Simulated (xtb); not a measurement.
Intended: benzoquinone (C$_{6}$H$_{4}$O$_{2}$), singlet, at a GFN2-xTB geometry, GFN2-xTB (xtb).

Input for xtb:
```
$ xtb mol.xyz --gfn 2 --chrg 0 --uhf 0 --iterations 3 --json

# file mol.xyz
12

O      2.61718484     0.51914830    -0.01082416
C      1.42622774     0.28290845    -0.00589860
C      0.41173671     1.35470827     0.04155026
C     -0.89730690     1.09504462     0.04696421
C     -1.42622774    -0.28290845     0.00589860
O     -2.61718484    -0.51914830     0.01082416
C     -0.41173671    -1.35470827    -0.04155026
C      0.89730690    -1.09504462    -0.04696421
H      0.79604929     2.36494929     0.07169503
H     -1.63787548     1.88215271     0.08176126
H     -0.79604929    -2.36494929    -0.07169503
H      1.63787548    -1.88215271    -0.08176126
```

Output, abridged:

```
          :  Broyden damping             0.4000000          :
          :  net charge                          0          :
          :  unpaired electrons                  0          :
          ...................................................

 iter      E             dE          RMSdq      gap      omega  full diag
   1    -23.2153314 -0.232153E+02  0.637E+00    1.65       0.0  T
   2    -23.2467705 -0.314392E-01  0.338E+00    1.35       1.0  T
   3    -23.2430197  0.375086E-02  0.200E+00    1.50       1.0  T

   *** convergence criteria cannot be satisfied within 3 iterations ***

         #    Occupation            Energy/Eh            Energy/eV
      -------------------------------------------------------------
         1        2.0000           -0.7367411             -20.0477
       ...           ...                  ...                  ...
        14        2.0000           -0.5179980             -14.0954
        15        2.0000           -0.5097603             -13.8713
        16        2.0000           -0.4971205             -13.5273
        17        2.0000           -0.4696142             -12.7789
        18        2.0000           -0.4613917             -12.5551
ERROR STOP

Error termination. Backtrace:
        19        2.0000           -0.4371526             -11.8955
        20        2.0000           -0.4159472             -11.3185 (HOMO)
        21                         -0.3607480              -9.8165 (LUMO)
        22                         -0.2593840              -7.0582
        23                         -0.2311116              -6.2889
        24                         -0.1323227              -3.6007
        25                          0.0586343               1.5955
       ...                                ...                  ...
        36                          0.7383762              20.0922
      -------------------------------------------------------------
                  HL-Gap            0.0551992 Eh            1.5020 eV
             Fermi-level           -0.3883476 Eh          -10.5675 eV

########################################################################
[ERROR] Program stopped due to fatal error
-3- Single point calculation terminated
-2- xtb_calculator_singlepoint: Electronic structure method terminated
-1- scf: Self consistent charge iterator did not converge
########################################################################

abnormal termination of xtb
```

Problem. Diagnose this run.

Solution. --iterations 3 is too few SCF cycles. The run doesn't converge: `-1- scf: Self consistent charge iterator did not converge`. Mend: leave the default.
```diff
-$ xtb mol.xyz --gfn 2 --chrg 0 --uhf 0 --iterations 3 --json
+$ xtb mol.xyz --gfn 2 --chrg 0 --uhf 0 --json
```
The mended run converges to an electronic energy (the E column of the iterations) of -23.25551 Eh; the total energy, which adds the repulsion term, is -22.94109 Eh.
